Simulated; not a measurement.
The gradient vanishes at this geometry of CH9NSi2.

```xyz
13

C     -1.4364    -1.1409    -0.0327
Si    -0.0763     0.0148     0.5640
N     -0.6926     1.6470     0.5340
Si     1.8232    -0.0297    -0.8282
H     -1.7514    -0.8882    -1.0546
H     -2.3165    -1.0752     0.6256
H     -1.0915    -2.1852    -0.0209
H      0.3585    -0.4737     1.9257
H     -0.0407     2.4124     0.6890
H     -1.5670     1.8402     1.0190
H      1.4615     0.1648    -2.2695
H      2.7893     1.0541    -0.4497
H      2.5399    -1.3404    -0.7017
```
Charge 0, spin multiplicity 1.

**Question.** Minimum or saddle, according to PBE/def2-TZVP, restricted?

**Answer.** Minimum. Modes (cm⁻¹): 88, 126, 151, 168, 182, 257, 393, 425, 460, 487, 646, 685 (the lowest ones).
